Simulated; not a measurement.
Yb4+, configuration [Kr] 4d10 4f12 5s1 5p6 6s1 (not the ground configuration).

Calculated with a radial shooting solver on a logarithmic mesh with Libxc functionals: Dirac Kohn-Sham, BLYP, spin-unpolarised, spherical densities, finite nucleus; open shells are shared between the two j in proportion to 2j + 1; Fermi nuclear charge, rms radius 5.3108 fm.

Energy parts (hartree):
total: -14069.2289
kinetic: 15626.7151
electron-nucleus: -34783.3108
Hartree: 5380.4920
exchange-correlation: -293.1253

Orbitals (lengths in bohr, moments of r in powers of bohr):
orbital     occ.  eigenvalue (hartree)      <r^2>
1s1/2          2             -2249.809  0.0005300
2s1/2          2             -382.9321   0.008153
2p1/2          2             -365.4209   0.005859
2p3/2          4             -326.9344   0.007072
3s1/2          2             -88.16835    0.05361
3p1/2          2             -80.42757    0.04946
3p3/2          4             -72.26073    0.05621
3d3/2          4             -59.06051    0.04402
3d5/2          6             -57.27636    0.04588
4s1/2          2             -19.24080     0.2680
4p1/2          2             -16.10437     0.2785
4p3/2          4             -14.24384     0.3154
4d3/2          4              -9.07538     0.3510
4d5/2          6              -8.73448     0.3652
4f5/2    5.14286              -2.40583     0.5882
4f7/2    6.85714              -2.35090     0.6057
5s1/2          1              -4.03658      1.483
5p1/2          2              -3.11538      1.788
5p3/2          4              -2.83463      2.037
6s1/2          1              -1.36312      7.457

The highest occupied level is 6s1/2 at -37.092 eV. The density falls to 0.001 e/bohr^3 at r = 3.70 bohr.

The run behind this took 0.15 s of wall time on one thread (processor not recorded).
